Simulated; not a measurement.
The numbers below are computed, except where a source is named.
W XXI, configuration [Kr] 4d10 4f7.75 5p0.25 (fractional occupations, a model configuration). Level of theory: scalar-relativistic Kohn-Sham, OLYP, spin-polarised, spherical densities, finite nucleus; open shells are filled with parallel spins first (spin-orbit coupling, left out, can overturn this in heavy ions); Fermi nuclear charge, rms radius 5.3658 fm (a radial shooting solver on a logarithmic mesh with Libxc functionals).

Radial electron density D(r) = 4 pi r^2 rho(r):

r (bohr),D(r) (e/bohr),spin D(r)
0.001151,9.524,-0.000220
0.001319,11.68,-0.000268
0.001499,14.11,-0.000322
0.001717,17.17,-0.000388
0.001967,20.80,-0.000465
0.002236,24.78,-0.000546
0.002562,29.68,-0.000642
0.002911,34.94,-0.000739
0.003336,41.24,-0.000845
0.003791,47.79,-0.000941
0.004343,55.34,-0.00103
0.004976,63.32,-0.00108
0.005656,71.01,-0.00109
0.006479,79.04,-0.00100
0.007364,86.09,-0.000804
0.008437,92.56,-0.000414
0.009589,97.25,0.000180
0.01099,100.3,0.00112
0.01259,101.2,0.00247
0.01431,100.1,0.00416
0.01639,97.19,0.00644
0.01863,93.76,0.00902
0.02134,90.67,0.0121
0.02426,89.67,0.0151
0.02779,91.99,0.0179
0.03184,98.50,0.0199
0.03618,108.0,0.0202
0.04146,119.9,0.0185
0.04712,129.9,0.0150
0.05398,135.9,0.0109
0.06135,135.2,0.0105
0.07029,127.7,0.0222
0.08053,116.7,0.0618
0.09153,108.1,0.148
0.1049,105.6,0.328
0.1192,110.5,0.631
0.1365,119.4,1.17
0.1552,124.1,1.97
0.1778,118.5,3.22
0.2037,101.3,4.96
0.2315,80.87,7.04
0.2652,64.62,9.52
0.3015,60.13,11.8
0.3454,64.67,13.5
0.3925,69.92,14.1
0.4497,68.47,13.4
0.5152,57.47,11.5
0.5856,41.81,9.03
0.6709,25.28,6.32
0.7625,13.53,4.10
0.8736,6.004,2.32
0.9929,2.485,1.23
1.138,0.8799,0.556
1.303,0.2808,0.216
1.481,0.08355,0.0722
1.697,0.01836,0.0170
1.929,0.003299,0.00316
2.21,0.0003639,0.000356

D(r) has 4 maxima, at r = 0.0124, 0.0566, 0.156, 0.412 bohr, and minima at 0.0239, 0.102, 0.299 bohr, inside which lie 1.90, 11.13, 29.87 electrons.

Run time: the calculation behind this took 0.22 s of wall time on one thread (processor not recorded).
